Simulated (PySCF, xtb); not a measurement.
C5H6O2, SMILES C#C[C@H]1O[C@@H](C)O1.

GFN2-xTB in xtb at its own geometry gives an orbital gap of 5.70 eV and a dipole moment of 0.73 D.

Geometry optimised at ωB97X-D3(BJ)/def2-SVP. The structure was generated by enumeration; whether it is a known compound was not checked.

Question: What does r2SCAN/def2-TZVP run with PySCF give? (Estimate from the structure and the level; the computed values follow.)

Answer: gap 5.40 eV (levels -6.37 and -0.97 eV), dipole 0.55 D.
